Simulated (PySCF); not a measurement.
Gas-phase reaction: 2 GeHF3 + 2 H2O2 = Ge2O2 + O2 + 6 HF

Computed with PySCF and rigid-rotor harmonic-oscillator thermochemistry at 1 bar. † marks an energy on the PBE0/def2-TZVP geometry and frequencies; other levels use their own. MP2 freezes the core. 6-31G* has spherical d functions here. Open shells (unrestricted): O2 (multiplicity 3); the rest are closed-shell singlets. Ge: all electrons, no relativistic terms. GeHF3, Ge2O2: computed as isolated molecules; such fragments, hydroxides, amides, oligomers or adducts are transient or little studied in the gas. MP2 isn't extrapolated to the basis-set limit.

```
level              ΔH°(298 K), kJ
-----------------  --------------
HF/6-31G*                     259
MP2/def2-TZVPP†               151
PBE/def2-TZVP†         (withheld)
PBE0/def2-QZVP†               159
r2SCAN/def2-TZVP†      (withheld)
```

Problem. Some entries are withheld; supply them.

Solution. 
- PBE/def2-TZVP†, ΔH°(298 K), kJ: 161
- r2SCAN/def2-TZVP†, ΔH°(298 K), kJ: 210
